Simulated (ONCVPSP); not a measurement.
## Before and after: ONCV potential for Po (Z = 84)

ONCVPSP 4.0.1 input, shortened (lines: element, Z, core and valence counts, functional; n l f; lmax; l rc ep ncon nbas qcut; lloc lpopt rc5 dvloc0; l nproj debl; icmod fcfact rcfact), PBE, scalar-relativistic:

```
  Po 84.00   12    3        4      upf
    1    0    2.00
    2    0    2.00
    2    1    6.00
    3    0    2.00
    3    1    6.00
    3    2   10.00
    4    0    2.00
    4    1    6.00
    4    2   10.00
    4    3   14.00
    5    0    2.00
    5    1    6.00
    5    2   10.00
    6    0    2.00
    6    1    4.00
    2
    0    1.60    0.00    5    9    3.10
    1    2.45    0.00    4    8    2.80
    2    1.60    0.00    3    8    9.90
    2    5    1.60    0.00
    0    1    1.30
    1    3    2.50
    2    0    1.30
    2    0.55    1.15
```

Change: all radii but the core radius scaled by about 1.31 (s 2.10, p 3.22, d 2.10 bohr).

Cutoffs: the cutoffs (Ha) at which the residual kinetic energy of the hardest occupied pseudo-wave falls to 1 and 0.1 mHa per electron; they do not see the model core or the augmentation charge, which bear on the density cutoff. Errors are all-electron minus pseudo energies relative to the spin-unpolarised reference configuration.

Task: What does the change do?

Result: The potential gets softer (82 Ha and 94 Ha → 37 Ha and 49 Ha); both files keep a bound ghost (s); of the 4 tests that both files solve, the error grows in 3 and shrinks in 1 by more than 15 % and 0.3 meV (median size 30.2 → 34.4 meV). A larger radius leaves more room for a smooth pseudo-wave, so fewer plane waves are needed.

| quantity | base | changed |
| --- | --- | --- |
| cutoff, loose | 82 Ha | 37 Ha |
| cutoff, tight | 94 Ha | 49 Ha |
| loose cutoff by channel | s 82 Ha, p 9.4 Ha, d 30 Ha | s 37 Ha, p 2.2 Ha, d 26 Ha |
| bound ghosts | s | s |
| GHOST(+) flags under 300 eV | p at 137.0 eV | p at 103.3 eV, p at 105.8 eV |
| error for 5d10 6s2 6p3, meV [ΔE 9.21 eV] | -5.2 | -11 |
| error for 5d10 6s2 6p2, meV [ΔE 26.21 eV] | -18 | -58 |
| error for 5d10 6s2 6p1, meV [ΔE 51.71 eV] | -42 | -186 |
| error for 5d9 6s2 6p5, meV [ΔE 29.35 eV] | -143 | +0.4 |
| rms error of d²Exc/dni dnj with the model core, mHa | 0.70 | 0.92 |

 A true bound ghost makes a file unfit for plane-wave use even where its test errors are small: the radial tests pick states by their node count and pass the ghost by.

Cost: of two timed runs behind this, the shorter took 3.3 s of wall time and the longer 3.8 s, on one thread (processor not recorded).
